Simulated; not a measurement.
Isolated molecules relaxed with PBE0-D4/def2-TZVP; ΔE leaves out vibrations. CCSD(T)/CBS adds triple-zeta CCSD(T) − MP2 to the extrapolated MP2 energy (def2 sets, frozen cores). This one scheme is used for every species, atoms too. Functionals use def2-TZVPP. B3LYP here is the variant with VWN-RPA as its local correlation; programs differ in this. HSE06 is defined as in plane-wave codes. Open shells (•) are unrestricted, without spin–orbit coupling. Spin–orbit coupling would lower the free atoms: a little for C, O; clearly for Ga. Bonds to Ga are less sure, by a few kJ/mol each and by 10 to 20 or more in all where they break to atoms, as the def2 sets lack core-valence functions. Scalar relativity is left out up to krypton.

Consider the atomization: `C[C](=O)[GaH2]` → 2 C• + Ga• + 5 H• + O•.

`C[C](=O)[GaH2]`:

Z-matrix (Å, degrees):
```
C
C 1 1.492
H 1 1.094 2 109.2
H 1 1.092 2 111.2 3 121.9
H 1 1.094 2 109.2 3 -116.2
O 2 1.219 1 122.4 3 -122.0
Ga 2 1.995 1 136.1 3 58.0
H 7 1.565 2 117.7 1 -97.1
H 7 1.565 2 117.7 1 96.7
```

```csv
level,ΔE (kcal/mol),difference from CCSD(T)/CBS
PBE-D4,776.6,18.0
BLYP-D4,757.9,-0.7
B97M-V,762.7,4.1
PBE0-D4,758.8,0.2
B3LYP-D4,756.0,-2.6
r2SCAN0-D4,747.2,-11.4
HSE06-D4,759.4,0.8
BHLYP-D4,730.0,-28.6
ωB97X-V,760.4,1.8
PBE-QIDH,753.7,-4.9
revPBE,745.4,-13.2
BHLYP,725.3,-33.3
MP2/def2-SVP,733.5,-25.1
CCSD/def2-SVP,714.7,-43.9
CCSD/def2-TZVPP,729.2,-29.4
SCS-MP2/def2-QZVPP,761.1,2.5
CCSD(T)/CBS,758.6,0
```

Largest T1 diagnostic among the species: 0.017.

From BLYP to BHLYP (50 % exact exchange), in def2-TZVPP and without D4, ΔE moves by −24.3 kcal/mol: exact exchange takes away binding that semilocal exchange gives to molecules. The D4 term adds +6.1 kcal/mol with B3LYP and +3.2 kcal/mol with PBE0; it sums over pairs of atoms, weighted by their polarisabilities, and B3LYP, whose exchange is more repulsive, gets the larger term.

For atomizations the MP2-based limit and the directly extrapolated one differ by several kJ/mol either way, and by 10 to 25 for some Ge, Se and Sn compounds, so smaller differences from it don't rank the levels.

Wall times of runs on species here (9 atoms): BLYP-D4/def2-TZVPP single point, 2.5 s; PBE0-D4/def2-TZVPP single point, 3.8 s; r2SCAN0-D4/def2-TZVPP single point, 7 s; wB97X-V/def2-TZVPP single point, 9.5 s; PBE0-D4/def2-TZVP relaxation, 1.7 min; PBE0-D4/def2-TZVP vibrational analysis, 2.6 min. They ran on 2 threads of Arm Neoverse V2. The hosts were shared, and the program was a development build.
